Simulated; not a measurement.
Values are calculated unless marked as measured or tabulated.
Lr I, 103 electrons, occupied as [Rn] 5f14 7s2 7p1 (the NIST ground configuration). Level of theory: scalar-relativistic Kohn-Sham, PBE, spin-unpolarised, spherical densities, finite nucleus; Fermi nuclear charge, rms radius 5.95 fm (estimated from 0.836 A^(1/3) + 0.57 fm) (a radial shooting solver on a logarithmic mesh with Libxc functionals).

Normalised radial functions P(r) = r R(r), r in bohr:

r,6s,6p
0.0006835,0.0816,0.0020
0.001122,0.1070,0.0042
0.001843,0.1339,0.0091
0.003051,0.1547,0.0194
0.005011,0.1517,0.0399
0.008228,0.0980,0.0773
0.01362,-0.0311,0.1342
0.02237,-0.1895,0.1819
0.03702,-0.1950,0.1310
0.0608,0.1192,-0.0954
0.09984,0.2979,-0.2437
0.1653,-0.2790,0.1428
0.2714,-0.1719,0.2567
0.4492,0.6247,-0.4610
0.7377,-0.5193,0.0544
1.211,-1.0651,0.9450
2.005,-0.3309,0.6062
3.293,-0.0231,0.1190
5.407,-0.0002,0.0056
8.951,0.0000,0.0000
14.7,0.0000,0.0000

6s: eigenvalue -73.270 eV, 5 radial nodes at r = 0.0123, 0.0524, 0.135, 0.295, 0.625 bohr, <r> = 1.17 bohr, 90 % of the charge inside 1.67 bohr. 6p: eigenvalue -32.392 eV, 4 radial nodes at r = 0.0510, 0.145, 0.327, 0.721 bohr, <r> = 1.50 bohr, 90 % of the charge inside 2.18 bohr.

The calculation behind this needed 0.21 s on one thread (processor not recorded).
